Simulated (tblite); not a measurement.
Start geometry of `C[SiH2]C[C@@H]([SiH3])C=O` from a force field or distance geometry (Å):
```
atom  x, y, z in Å
C1     3.0987    0.0410   -0.6177
Si2    1.3839   -0.6812   -0.5971
C3     0.0437    0.5829   -0.4192
C4    -1.0261   -0.0559    0.4672
Si5   -2.4347    1.1518    0.7042
C6    -1.5245   -1.3273   -0.1547
O7    -1.4276   -2.4135    0.3616
H8     3.0881    1.1509   -0.5276
H9     3.6577   -0.3565    0.2619
H10    3.6282   -0.2833   -1.5130
H11    1.1224   -1.4804   -1.7964
H12    1.3069   -1.5484    0.6135
H13   -0.4490    0.7617   -1.4066
H14    0.4714    1.4894    0.0168
H15   -0.5444   -0.2753    1.4354
H16   -3.6501    0.6538    0.0610
H17   -2.0644    2.4504    0.1184
H18   -2.7041    1.3438    2.1384
H19   -1.9859   -1.1946   -1.1387
```

Q: What comes out of this run: GFN2-xTB geometry optimisation, gas phase in tblite 0.8.0?

A: 
```
atom  x, y, z in Å
C1     3.049    0.093   -1.117
Si2    1.595   -0.778   -0.267
C3     0.141    0.453   -0.141
C4    -1.079   -0.165    0.534
Si5   -2.457    1.154    0.823
C6    -1.718   -1.225   -0.265
O7    -2.355   -2.151    0.169
H8     2.802    0.387   -2.133
H9     3.348    0.989   -0.580
H10    3.914   -0.561   -1.167
H11    1.175   -1.951   -1.041
H12    1.975   -1.189    1.091
H13   -0.141    0.808   -1.135
H14    0.454    1.336    0.420
H15   -0.815   -0.571    1.514
H16   -2.837    1.716   -0.475
H17   -1.845    2.197    1.650
H18   -3.601    0.545    1.489
H19   -1.613   -1.079   -1.361
```

The energy falls by 11.5 kcal/mol over 192 L-BFGS steps, the largest force on an atom goes from 1.64 to 0.009 eV/Å, and the atoms move by 0.929 Å rms after alignment. Among the bonds, Si2–C3 and C4–Si5 change most and about equally (+0.059 Å). Bonds longer at the end by more than 0.005 Å: 4 of 18; shorter: 8. Among the angles that change most is H13–C3–H14, from 113.1° to 106.2°. Among the dihedrals that turn most is H8–C1–Si2–H11, from 123° to 57°. Rotational constants go from 2620, 969.8, 749.2 to 2755, 850.8, 687.1 MHz. The orientation of the end geometry is arbitrary; only internal coordinates are fixed.

The run took 2.7 s on Arm Neoverse N1, one thread, no GPU, on a shared host.

Its GFN2-xTB frequencies are all real (lowest 40 cm⁻¹). One conformer, not necessarily the lowest. 3 starts were optimised and ended at 0.00, 0.16 and 2.80 kcal/mol (GFN2-xTB); the lowest of these is shown.

All values are computed, not measured.
